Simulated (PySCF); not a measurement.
Species: C5H8FN.
SMILES with atom numbers: `[CH2:1]=[CH:2][C@H:3]([F:4])[CH2:5][N:6]=[CH2:7]` (hydrogens: H8, H9 on C1; H10 on C2; H11 on C3; H12, H13 on C5; H14, H15 on C7)

Method used: HF/cc-pVDZ geometry optimisation, gas phase in PySCF 2.14.0.

Task: Give the optimised bond lengths and angles.

Result: 
| bond | length (Å) |
| --- | --- |
| C1=C2 | 1.320 |
| C2–C3 | 1.501 |
| C3–F4 | 1.375 |
| C3–C5 | 1.520 |
| C5–N6 | 1.445 |
| N6=C7 | 1.249 |
| C1–H8 | 1.083 |
| C1–H9 | 1.082 |
| C2–H10 | 1.086 |
| C3–H11 | 1.091 |
| C5–H12 | 1.092 |
| C5–H13 | 1.096 |
| C7–H14 | 1.087 |
| C7–H15 | 1.094 |

A selection of angles:
| angle | degrees |
| --- | --- |
| C2–C1–H8 | 121.0 |
| C2–C1–H9 | 121.4 |
| H8–C1–H9 | 117.6 |
| C1–C2–C3 | 124.7 |
| C1–C2–H10 | 120.3 |
| C3–C2–H10 | 115.0 |
| C2–C3–F4 | 110.0 |
| C2–C3–C5 | 112.6 |
| C2–C3–H11 | 110.1 |
| F4–C3–C5 | 108.1 |
| F4–C3–H11 | 106.8 |
| C5–C3–H11 | 109.0 |
| C3–C5–N6 | 110.3 |
| C3–C5–H12 | 108.4 |
| C3–C5–H13 | 108.5 |
| N6–C5–H12 | 108.2 |
| N6–C5–H13 | 113.1 |
| H12–C5–H13 | 108.3 |
| C5–N6–C7 | 118.0 |
| N6–C7–H14 | 119.5 |
| N6–C7–H15 | 123.6 |
| H14–C7–H15 | 116.9 |

Dihedral angles: C1–C2–C3–F4 2° (synperiplanar); C2–C3–C5–N6 -170° (antiperiplanar); C3–C5–N6–C7 -115° (anticlinal).

The 2 C–N bonds span 1.249 Å (N6=C7, drawn double) to 1.445 Å (C5–N6, drawn single), a spread of 0.196 Å. Of the pairs four or more bonds apart, F4···H9 is among the closest relative to their van der Waals radii: 2.42 Å, 91 % of the sum of Bondi's values. The 3 C–C bonds span 1.320 Å (C1=C2, drawn double) to 1.520 Å (C3–C5, drawn single), a spread of 0.200 Å.

Point group: C1 (no symmetry element, even within 0.4 Å). No frequency check. The numbers are those of one conformer.

The HF/cc-pVDZ geometry optimisation behind this (15 atoms in its input) took 14 s (wall time) on one thread of AMD EPYC 9R45, with a peak memory of 0.54 GiB. The host was shared with other jobs.
